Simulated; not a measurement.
Consider the formal exchange of groups at a C–C bond: `C[CH](C)[Mg][F]` + `C[O][AlH2]` → `CC[O][AlH2]` + `C[CH2][Mg][F]`.

Isolated molecules relaxed with PBE0-D4/def2-TZVP; ΔE leaves out vibrations. CCSD(T)/CBS adds triple-zeta CCSD(T) − MP2 to the extrapolated MP2 energy (def2 sets, frozen cores). DFT in def2-TZVPP. HSE06 is defined as in plane-wave codes. For Mg outer-core shells are correlated without core-valence functions, which leaves a few kJ/mol of doubt a bond. Each species was taken in one conformer, which may not be the lowest.

Task: Is it downhill or uphill in electronic energy at CCSD(T)/CBS, and by how much? (Estimate.)

Result: The calculation gave: Downhill: ΔE = -24.6 kJ/mol.

Task: What do these levels give: ωB97X-V, B2PLYP, BLYP, r2SCAN0, HSE06, LC-ωPBE, RPA@PBE/def2-TZVPP, CCSD/def2-SVP, HF/def2-TZVPP, SCS-MP2/def2-TZVPP, CCSD(T)/def2-TZVPP, HF/def2-QZVPP? (An estimate is asked.)

Result: The calculation gave: ωB97X-V -26.0, B2PLYP -25.6, BLYP -25.9, r2SCAN0 -27.0, HSE06 -25.6, LC-ωPBE -27.1, RPA@PBE/def2-TZVPP -22.2, CCSD/def2-SVP -23.1, HF/def2-TZVPP -30.1, SCS-MP2/def2-TZVPP -23.4, CCSD(T)/def2-TZVPP -24.0, HF/def2-QZVPP -30.1 kJ/mol.

Largest T1 diagnostic among the species: 0.012.

Leaving LDA and LC-ωPBE aside and taking each functional with its dispersion term where it has one, the values, not all of them listed here, spread over 4.3 kJ/mol, from CAM-B3LYP-D4 to revPBE-D4. In def2-TZVPP, CCSD(T) changes the Hartree–Fock value by +6.1 kJ/mol (the triples alone add +0.9 kJ/mol) and MP2 changes it by +7.3 kJ/mol.

Wall times of runs on species here (8 to 12 atoms): LC-wPBE/def2-TZVPP single point (2 runs), 0.9 to 2.8 s each on 4 threads; CAM-B3LYP-D4/def2-TZVPP single point (4 runs), 1 to 6.5 s each on 2 to 4 threads; wB97X-V/def2-TZVPP single point (4 runs), 2.7 to 13 s each on 2 to 4 threads; PBE0-D4/def2-TZVP vibrational analysis (4 runs), 27 s to 3.3 min each on 2 to 4 threads. They ran on Arm Neoverse V1 or Arm Neoverse V2 (where recorded). Some hosts were shared, so the times are rough. The program was a development build.
